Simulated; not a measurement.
Ni2+, 26 electrons, occupied as [Ar] 3d7.75 4s0.25 (fractional occupations, a model configuration). All-electron calculation, scalar-relativistic Kohn-Sham, r2SCAN, spin-polarised, spherical densities, finite nucleus; open shells are filled with parallel spins first; meta-GGA in the generalised Kohn-Sham scheme; Fermi nuclear charge, rms radius 3.7757 fm. Program: a radial shooting solver on a logarithmic mesh with Libxc functionals.

Normalised radial functions P(r) = r R(r), r in bohr:

r,3d up,4s up
0.00308,0.0000,0.0320
0.004043,0.0000,0.0406
0.005307,0.0000,0.0510
0.006966,0.0001,0.0634
0.009071,0.0002,0.0770
0.01191,0.0004,0.0921
0.01563,0.0008,0.1067
0.02051,0.0017,0.1184
0.02692,0.0035,0.1229
0.03534,0.0074,0.1148
0.04639,0.0151,0.0875
0.06089,0.0301,0.0360
0.07992,0.0581,-0.0390
0.1049,0.1076,-0.1256
0.1366,0.1864,-0.1939
0.1793,0.3087,-0.2080
0.2353,0.4751,-0.1292
0.3089,0.6709,0.0417
0.4055,0.8601,0.2405
0.5322,0.9888,0.3485
0.6986,1.0038,0.2631
0.9169,0.8967,-0.0162
1.204,0.7057,-0.3740
1.58,0.4856,-0.6536
2.074,0.2851,-0.7378
2.7,0.1392,-0.6110
3.544,0.0502,-0.3627
4.652,0.0123,-0.1458
6.106,0.0018,-0.0363
8.015,0.0001,-0.0050

3d up: eigenvalue -31.445 eV, 0 radial nodes, <r> = 0.940 bohr, 90 % of the charge inside 1.61 bohr. 4s up: eigenvalue -22.159 eV, 3 radial nodes at r = 0.0700, 0.292, 0.905 bohr, <r> = 2.31 bohr, 90 % of the charge inside 3.41 bohr.

The run behind this took 0.2 s of wall time on one thread (processor not recorded).
